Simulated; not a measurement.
A relaxation, step by step

CH₈BNO, singlet, PBE0-D4/def2-TZVP. Settings:

```yaml
hamiltonian: {xc: pbe0, dispersion: d4}
relax: {f_tol: 0.005, max_steps: 200}
```

Start, a step off a saddle point along its unstable mode:

```
atom    x (Å)    y (Å)    z (Å)
  B1  -0.9609  -0.4662   0.3083
  N2  -0.0115  -1.3358   1.0754
  H3  -1.1357  -0.7584  -0.8571
  H4  -1.9075  -0.0023   0.8917
  H5   0.6840   0.1627   0.6340
  O6   0.1817   0.7962   0.2610
  C7   0.6715   1.2260  -1.0094
  H8  -0.1995  -1.4908   2.0508
  H9   0.3340  -2.1685   0.6353
 H10   1.5150   1.8940  -0.8479
 H11   0.9584   0.3738  -1.6265
 H12  -0.1294   1.7692  -1.5153
```

```csv
step,energy less the last (meV),largest force component (eV/Å)
1,677.0,4.823
11,207.0,0.512
21 (rejected trial),153.1,0.680
31,89.4,0.124
41 (rejected trial),87.9,0.241
51,83.7,0.035
61,82.3,0.033
71,80.7,0.024
81,79.5,0.033
91,78.5,0.013
101,62.0,0.188
111,13.1,0.118
121,0.6,0.017
131,0.3,0.013
141 (rejected trial),0.1,0.034
142,0.0,0.005
```

Step 71, positions (Å) and forces (eV/Å):

```csv
atom,x,y,z,Fx,Fy,Fz
B1,-1.287,-1.497,0.305,-0.008,0.000,0.002
N2,-0.252,-1.341,1.218,0.018,-0.004,-0.004
H3,-1.026,-1.855,-0.806,-0.001,0.001,0.000
H4,-2.405,-1.248,0.649,0.002,0.000,0.001
H5,0.395,0.683,0.581,0.014,0.008,-0.007
O6,1.006,1.375,0.306,-0.016,-0.007,0.007
C7,0.839,1.583,-1.076,-0.005,0.002,-0.018
H8,-0.399,-1.090,2.182,-0.008,-0.001,-0.006
H9,0.705,-1.581,1.010,-0.004,0.004,0.007
H10,1.069,0.686,-1.666,-0.007,0.019,0.010
H11,-0.178,1.913,-1.330,0.024,-0.006,0.008
H12,1.533,2.372,-1.373,-0.009,-0.015,0.000
```

Last step (142):

B1  (-1.333, -1.494, 0.465)
N2  (-0.141, -1.315, 1.140)
H3  (-1.764, -0.586, -0.195)
H4  (-1.918, -2.536, 0.540)
H5  (-0.508, 1.467, 0.164)
O6  (0.449, 1.474, 0.252)
C7  (1.013, 1.383, -1.041)
H8  (0.277, -2.028, 1.714)
H9  (0.373, -0.445, 1.099)
H10  (0.714, 0.462, -1.555)
H11  (0.743, 2.243, -1.664)
H12  (2.096, 1.376, -0.918)
(Å)

The run took about 8.3 min on 4 CPU threads of an Intel Xeon (shared host).
